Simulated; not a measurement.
Start from `BC[SiH](N)Cl` and change one atom or group to get `C=C[SiH](N)Cl`.

PBE0-D4/def2-TZVP geometries, multiplicity 1. Each molecule was computed in one conformer, which needn't be the lowest.

```json
{"property": "HOMO energy (B3LYP/def2-TZVPP) / eV", "`BC[SiH](N)Cl`": "-7.75"}
{"property": "size of the dipole moment (PBE/def2-TZVPP) / D", "`BC[SiH](N)Cl`": "2.75"}
{"property": "LUMO energy (PBE0/def2-TZVPP) / eV", "`BC[SiH](N)Cl`": "-1.29"}
{"property": "HOMO–LUMO gap (ωB97M-V/def2-TZVPP) / eV", "`BC[SiH](N)Cl`": "11.01"}
{"property": "HOMO–LUMO gap (PBE0/def2-TZVPP) / eV", "`BC[SiH](N)Cl`": "6.73"}
{"property": "size of the dipole moment (ωB97M-V/def2-TZVPP) / D", "`BC[SiH](N)Cl`": "2.65"}
```

Q: What does the change do to each property? (Estimate.)

A: Computed: 
| property | `C=C[SiH](N)Cl` | shift |
| --- | --- | --- |
| HOMO energy (B3LYP/def2-TZVPP) / eV | -7.61 | 0.14 |
| size of the dipole moment (PBE/def2-TZVPP) / D | 1.86 | -0.89 |
| LUMO energy (PBE0/def2-TZVPP) / eV | -0.71 | 0.58 |
| HOMO–LUMO gap (ωB97M-V/def2-TZVPP) / eV | 11.53 | 0.52 |
| HOMO–LUMO gap (PBE0/def2-TZVPP) / eV | 7.15 | 0.42 |
| size of the dipole moment (ωB97M-V/def2-TZVPP) / D | 1.82 | -0.83 |

With PBE0 the HOMO rises by 0.14 eV and the LUMO rises by 0.58 eV, so the gap widens by about 0.44 eV. PBE moves the HOMO by 0.15 eV and ωB97M-V by 0.16 eV. Dipoles are sizes alone; their direction can turn.

B3LYP here is the variant with VWN-RPA as its local correlation; programs differ in this.

Positive LUMOs are unbound, so they and the gaps depend on the basis.

Wall-clock times of runs on species here (11 to 12 atoms): PBE0-D4/def2-TZVPP single point (2 runs), 3.2 to 3.5 s each; B97M-V/def2-TZVPP single point, 8 s; wB97M-V/def2-TZVPP single point (2 runs), 12 to 13 s each; PBE0-D4/def2-TZVP relaxation (2 runs), 34 to 72 s each; PBE0-D4/def2-TZVP vibrational analysis, 2.9 min. They ran on 4 threads of Arm Neoverse V2 (where recorded). Some hosts were shared, so the times are rough. The program was a development build.
